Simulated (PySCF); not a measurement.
C4H12SSi2.
Atom-mapped SMILES: `[SiH3:1][C:2]1([SiH3:3])[CH2:4][CH2:5][S:6][CH2:7]1`

Structure used (GFN2-xTB), in Å, numbered top down from 1:
```
atom  x, y, z in Å
Si1   -0.4306    1.7774   -0.5506
C2     0.2944    0.0543   -0.1306
Si3    2.1993    0.1170    0.0269
C4    -0.3303   -0.5123    1.1460
C5    -1.7893   -0.8297    0.8487
S6    -1.8586   -1.3585   -0.9004
C7    -0.1004   -0.9507   -1.1985
H8    -0.2892    2.6121    0.6439
H9     0.3392    2.3182   -1.6714
H10   -1.8389    1.7148   -0.9339
H11    2.5612    1.0303    1.1094
H12    2.7770    0.5568   -1.2413
H13    2.6872   -1.2284    0.3426
H14    0.1825   -1.4368    1.4312
H15   -0.2548    0.1859    1.9815
H16   -2.4249    0.0494    0.9570
H17   -2.1840   -1.6346    1.4669
H18   -0.0109   -0.5703   -2.2144
H19    0.4614   -1.8856   -1.1203
```

Definitions: NICS(0) = −σiso at the ring centroid; NICS(1) = −σiso and NICS(1)zz = −σzz at ±1 Å along the ring normal z. Level: GIAO PBE0/pcSseg-1 (PySCF, non-relativistic, gas phase) on the GFN2-xTB geometry, one conformer.

Ring bond lengths (Å), with Mayer bond orders in brackets: C2–C4 1.530 (0.97), C4–C5 1.522 (1.02), C5–S6 1.829 (0.99), S6–C7 1.829 (0.99), C7–C2 1.519 (0.98).

**Question.** What do the NICS probes read (ppm)?

**Answer.** 
```csv
ring,type,NICS(0),"NICS(1), two faces","NICS(1)zz, two faces",rms pucker (Å),"centre to ring atoms, mean (Å)"
C2–C4–C5–S6–C7,5-membered ring with S; formal bonds all single,-9.7,-6.1 / -5.1,-9.4 / -6.9,0.20,1.37
```

**Question.** What can be read from them?

**Answer.** 
- C2–C4–C5–S6–C7: mean NICS(1)zz -8.1 ppm, shielded. C2, C4, C5, C7 have four or more neighbours, so the value isn't read as a sign of a π ring current.

**Question.** What are the shieldings of the ring atoms and their hydrogens in the same run (means over atoms taken as equivalent)?

**Answer.** 
| atoms | environment | σ isotropic (ppm) |
| --- | --- | --- |
| C2 | sp3 carbon bound to silicon | 165.7 |
| C4 | ring CH2 carbon | 145.4 |
| C5 | sp3 carbon bound to sulfur | 149.9 |
| S6 | sulfide sulfur | 508.9 |
| C7 | sp3 carbon bound to sulfur | 143.5 |
| H14 (×2) | methylene hydrogen | 29.84 |
| H16 (×2) | methylene hydrogen | 28.72 |
| H18 (×2) | methylene hydrogen | 28.84 |

Time: 71 s (grids of density and orbitals included); peak memory 0.87 GiB. Hardware: an Arm Neoverse N1 with one thread, shared host with 64 logical CPUs at a one-minute load of 58. This is the whole shielding run at PBE0/pcSseg-1, SCF included.
